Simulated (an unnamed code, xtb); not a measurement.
**C6H5NP2: 5 structures ranked**

5 gas-phase structures of C6H5NP2, from a drawn sample of its isomers (lower ones may exist). Each was relaxed with GFN2-xTB:

A. `CC1=PC=PC=C1C#N`, a singlet
B. `CC1=CP=C(C#N)P=C1`, a singlet
C. `CC1=CP=CP=C1C#N`, a singlet
D. `CC1=PC=CP=C1C#N`, a singlet
E. `CC1=PC=C(C#N)C=P1`, a singlet

Q: Make a reasoned guess at their ranking by r2SCAN-D4/def2-SVP//GFN2-xTB single-point energy.

A: Calculated order at r2SCAN-D4/def2-SVP//GFN2-xTB: C (0.0), B (0.6), A (2.1), D (3.4), E (4.2) kcal/mol. Less than 1 kcal/mol parts C and B; D and E, so the order within those pairs means little.

Energies above the lowest of each column, in kcal/mol; the last columns are at r2SCAN-D4/def2-SVP geometries:

```
structure  GFN2-xTB  HF/STO-3G  r2SCAN-D4/def2-SVP//GFN2-xTB  r2SCAN-D4/def2-SVP  CCSD(T)/def2-SVP + ΔMP2/def2-TZVPP
        C       0.2        1.8                           0.0                 0.0                                 0.0
        B       0.0        0.0                           0.6                 0.6                                 0.9
        A       2.9        5.3                           2.1                 2.0                                 1.8
        D       1.7        1.8                           3.4                 3.2                                 3.8
        E       4.7        7.1                           4.2                 4.2                                 4.0
```

CCSD(T)/def2-SVP + ΔMP2/def2-TZVPP has B and C within 1 kcal/mol of each other at the bottom, and every level picks one of them. B keeps a small imaginary mode. ΔMP2 is the change of the MP2 energy from the smaller to the larger basis.

Over these structures GFN2-xTB departs from r2SCAN-D4/def2-SVP//GFN2-xTB by 0.8 kcal/mol on average once a common shift is removed. The r2SCAN-D4/def2-SVP//GFN2-xTB energy: about 2.7 s on a shared host (unnamed code, xtb 6.7.1).

Hardware used for the timed runs behind this: 4 threads of Arm Neoverse V1. The machines were shared, and the unnamed code was a development build.
